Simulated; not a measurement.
Neutral californium inside a hard spherical wall (all orbitals vanish at R), configuration held at [Rn] 5f10 7s2 and not refilled when levels cross. Calculated with a radial shooting solver on a logarithmic mesh with Libxc functionals: scalar-relativistic Kohn-Sham, r2SCAN, spin-unpolarised, spherical densities, finite nucleus; meta-GGA in the generalised Kohn-Sham scheme; Fermi nuclear charge, rms radius 5.84 fm (estimated from 0.836 A^(1/3) + 0.57 fm). Eigenvalues in eV, with the zero of energy where the potential of the charges vanishes at infinity; a dash marks a level that is unbound or too diffuse for the functional's potential to be trusted. A positive occupied level is held by the wall or, in an anion where self-interaction has pushed it up, behind a barrier. The pressure on the wall is -dE/dV.

R (bohr) = free: E (hartree) -32916.8400; kinetic (hartree) 39793.050; e(6s) -57.488; e(6p) -25.066; e(5f) -4.122; e(7s) -4.053; e(7p, empty) -0.624; e(6d, empty) -0.575; pressure (GPa) 0
R (bohr) = 20: E (hartree) -32916.8400; kinetic (hartree) 39793.050; e(6s) -57.488; e(6p) -25.066; e(5f) -4.122; e(7s) -4.053; e(7p, empty) -0.624; e(6d, empty) -0.575; pressure (GPa) < 0.0001
R (bohr) = 15: E (hartree) -32916.8400; kinetic (hartree) 39793.051; e(6s) -57.486; e(6p) -25.065; e(5f) -4.120; e(7s) -4.052; e(7p, empty) -0.615; e(6d, empty) -0.573; pressure (GPa) 0.000102
R (bohr) = 10: E (hartree) -32916.8381; kinetic (hartree) 39793.070; e(6s) -57.365; e(6p) -24.945; e(5f) -4.002; e(7s) -3.957; e(7p, empty) -0.308; e(6d, empty) -0.438; pressure (GPa) 0.0442
R (bohr) = 8: E (hartree) -32916.8262; kinetic (hartree) 39793.161; e(6s) -56.931; e(6p) -24.518; e(5f) -3.577; e(7s) -3.564; e(7p, empty) 0.634; e(6d, empty) 0.024; pressure (GPa) 0.493
R (bohr) = 7: E (hartree) -32916.8035; kinetic (hartree) 39793.299; e(6s) -56.401; e(6p) -24.004; e(5f) -3.057; e(7s) -2.990; e(7p, empty) 1.859; e(6d, empty) 0.605; pressure (GPa) 1.69
R (bohr) = 3: E (hartree) -32913.1457; kinetic (hartree) 39809.280; e(6s) -39.114; e(6p) -6.953; e(5f) 15.823; e(7s) 41.000; e(7p, empty) 67.651; e(6d, empty) 26.192; pressure (GPa) 1620
R (bohr) = 2.5: E (hartree) -32907.7160; kinetic (hartree) 39830.964; e(6s) -24.948; e(6p) 9.811; e(5f) 31.972; e(7s) 87.915; e(7p, empty) 127.10; e(6d, empty) 50.941; pressure (GPa) 6640

Run times: 8 timed runs behind this took 0.14 to 0.17 s of wall time each (median 0.16 s), on one thread (processor not recorded).
